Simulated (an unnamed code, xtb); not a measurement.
One start relaxed at several levels (xtb for GFN2-xTB, else the unnamed code in def2-TZVP; the unnamed code runs restricted): C2H9FSi2 (intended: SMILES C[SiH2][C@@H](F)[SiH3]), positions of C1 and F4 exchanged.

```xyz
14

C     -1.8700     0.2591     0.3369
Si     0.5619     0.0612    -0.7427
C     -0.5709     0.0186     0.7412
F      0.4811     1.7467    -1.5403
Si    -0.4740    -1.6591     1.5543
H      1.1581     1.7721    -2.4186
H      0.7961     2.5174    -0.8074
H     -0.5587     1.9509    -1.8684
H      0.1406    -0.9596    -1.7137
H      1.9426    -0.2081    -0.3143
H     -0.2590     0.7981     1.4660
H      0.9075    -1.9154     1.9885
H     -1.3667    -1.6870     2.7222
H     -0.8885    -2.6950     0.5963
```
Charge 0, spin multiplicity 1.

Bonds are judged by distance (1.2 times the sum of covalent radii, 1.32 for bridging hydrogen, 1.5 where pieces are held stiffly; atoms across a flat four-ring of two O, N, S or halogen bridges, and doubly bridged s-block atoms, are not joined).

```csv
level,first stationary point,lowering from it (kcal/mol),final structure,point group,C–C bonds (Å),C–Si bonds (Å),C–H bonds (Å),lowest mode (cm⁻¹),"rough cost (core-s, shared machine)"
GFN2-xTB,minimum of the loosely bound pieces,0.0,"complex of C2H7FSi2 + H2 (closest contact H···H 2.8 Å), F[SiH2]/C=C\[SiH3].[H][H]",C1,1.332,1.878 to 1.881,1.088,26,-
PBE,very flat minimum (lowest mode 4i cm⁻¹; its symmetry is not resolved),0.0,"complex of C2H8Si2 + FH (closest contact H···H 1.7 Å), F.[SiH3]/C=C\[SiH3]",C1,1.349,1.873 to 1.877,1.100,4i,1000
PBE0,not proven a minimum (small imaginary modes left: 12i cm⁻¹),0.0,[?],C1,[?],[?],[?],12i,2000
```

Task: Estimate the withheld PBE0 entries.

Result: 
- PBE0, final structure: complex of C2H8Si2 + FH (closest contact H···H 1.8 Å), F.[SiH3]/C=C\[SiH3]
- PBE0, C–C bonds (Å): 1.338
- PBE0, C–Si bonds (Å): 1.861 to 1.876
- PBE0, C–H bonds (Å): 1.091 to 1.092

Distances between the pieces and their soft modes are only loosely converged.
GFN2-xTB: The intended structure (SMILES C[SiH2][C@@H](F)[SiH3]) lies 4.31 kcal/mol higher at this level.
PBE: Another start of this set ends 18.8 kcal/mol lower at this level (the intended structure, SMILES C[SiH2][C@@H](F)[SiH3]; C1).
PBE0: Another start of this set ends 20.6 kcal/mol lower at this level (the intended structure, SMILES C[SiH2][C@@H](F)[SiH3]; C1).
